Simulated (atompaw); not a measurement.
# polonium (Po): one change to a PAW (atompaw) potential, before and after

```json
{
  "Element": "polonium (Po)",
  "Generator": "atompaw 4.2.0.5",
  "Type": "PAW",
  "Functional": "PBE",
  "Relativity": "scalar-relativistic",
  "Frozen core": "[Xe] 4f14",
  "Valence charge": "16",
  "Reference configuration": "5d10 6s2 6p3.5 (charge +0.5)",
  "Partial waves": "6s (bound): rc 2.30 bohr; 6s channel at -0.65 Ry: rc 1.95 bohr; 6p (bound): rc 2.30 bohr; 6p channel at -0.35 Ry: rc 2.30 bohr; 5d (bound): rc 2.30 bohr; 5d channel at -1.6 Ry: rc 2.30 bohr",
  "Local potential": "troulliermartins scheme with l = 3 at -0.5 Ry, radius 1.65 bohr",
  "Core correction": "smooth core density matched at 1.70 bohr",
  "Augmentation charge": "besselshape compensation charge, radius 1.70 bohr; PAW radius 2.30 bohr; waves and projectors: custom polynom vanderbiltortho"
}
```

All-electron outer shells of the reference configuration (PBE, scalar-relativistic, ld1.x):

```csv
shell,level (eV),outermost node (bohr),outermost maximum (bohr)
5s,-176.03,0.43,0.76
5p,-110.30,0.47,0.83
5d,-37.33,0.50,0.99
6s,-20.81,0.96,1.79
6p,-9.17,1.11,2.27
```

Change: local potential troulliermartins scheme with l = 3 at -0.5 Ry, radius 2.20 bohr.

Cutoffs: the cutoffs (Ry, on a coarse ladder) from which the occupation-weighted sum of valence levels, in a spherical-Bessel basis at the reference potential, stays within 10 and 1 mRy of its value at 400 Ry; they do not see the model core or the augmentation charge, which bear on the density cutoff.

What does the change do?

The potential gets neither clearly harder nor softer (30 Ry and 50 Ry → 30 Ry and 50 Ry); both files keep a bound ghost (p, s); the range in which the d phases agree narrows (upper end at the end of the scan → 1.4).

```csv
quantity,base,changed
"cutoff, loose",30 Ry,30 Ry
"cutoff, tight",50 Ry,50 Ry
loose cutoff by channel (10 mRy a level),"s 12 Ry, p 6 Ry, d 18 Ry","s 6 Ry, p 6 Ry, d 18 Ry"
bound ghosts,"s, p","p, s"
s: phases at 2.31 bohr within 0.05 rad from the reference energy up to (Ry; the scan ends near 5),3.8,4.0
p: phases at 2.31 bohr within 0.05 rad from the reference energy up to (Ry; the scan ends near 5),to the end of the scan,to the end of the scan
d: phases at 2.31 bohr within 0.05 rad from the reference energy up to (Ry; the scan ends near 5),to the end of the scan,1.4
lowest overlap eigenvalue by channel,"s 0.02, p 0.24, d 0.90","s 0.08, p 0.29, d 0.91"
```

 A true bound ghost makes a file unfit for plane-wave use even where its test errors are small: the radial tests pick states by their node count and pass the ghost by. The cutoffs see the waves, projectors and local potential, not the compensation charge or the core.

The phases are scanned on a grid, which can step over a narrow ghost, so a range of agreement may be shorter than given.

Timing: of two timed runs behind this, the shorter took 7.8 s of wall time and the longer 8.1 s, on one thread (processor not recorded).
